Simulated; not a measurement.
The structure below was handed to an optimiser as a first guess. CH5NSi, drawn as [H]/N=[SiH]/C.

```xyz
8

Si     0.5378     0.4020     0.0889
N      1.7674    -0.6258     0.2161
C     -1.1940    -0.2433    -0.1720
H      0.7768     1.8500     0.1779
H      2.7226    -0.2700     0.3600
H     -1.4772    -0.8963     0.6789
H     -1.2330    -0.8263    -1.1150
H     -1.9005     0.6097    -0.2349
```
Charge 0, spin multiplicity 1.

The numbers are results of PBE/def2-TZVP, restricted, not measurements.

After 5 energy evaluations the energy has fallen by 1.56 kcal/mol and the intended bonds are there. The end point (Cs): first-order saddle, 116i cm⁻¹. The lowest imaginary mode moves mainly H8, H6, H7. The symmetry of the start probably held the run here.
Followed downhill from there, the structure relaxes by a further 0.67 kcal/mol and now the bonds are those of the previous point (now against before: another conformation, H–C–Si–N torsions 0/120/121° against 59/180°). The end point (Cs): minimum.

Final geometry:
Bonds (Å): Si1–N2 1.615, Si1–C3 1.860, Si1–H4 1.506, N2–H5 1.023, C3–H6 1.101, C3–H7 1.097, C3–H8 1.101; angles (°): N2–Si1–C3 119.6, N2–Si1–H4 128.1, C3–Si1–H4 112.3, Si1–N2–H5 118.6, Si1–C3–H6 110.7, Si1–C3–H7 109.8, Si1–C3–H8 110.7, H6–C3–H7 109.2, H6–C3–H8 107.2, H7–C3–H8 109.2.

Another start of this set ends 11.8 kcal/mol lower at this level (bonds 3 C–H, 1 C–Si, 2 H–N, 1 N–Si; Cs). Bonds are judged by distance (1.2 times the sum of covalent radii, 1.32 for bridging hydrogen, 1.5 where pieces are held stiffly; atoms across a flat four-ring of two O, N, S or halogen bridges, and doubly bridged s-block atoms, are not joined).

The first relaxation and Hessian took roughly 60 core-seconds.
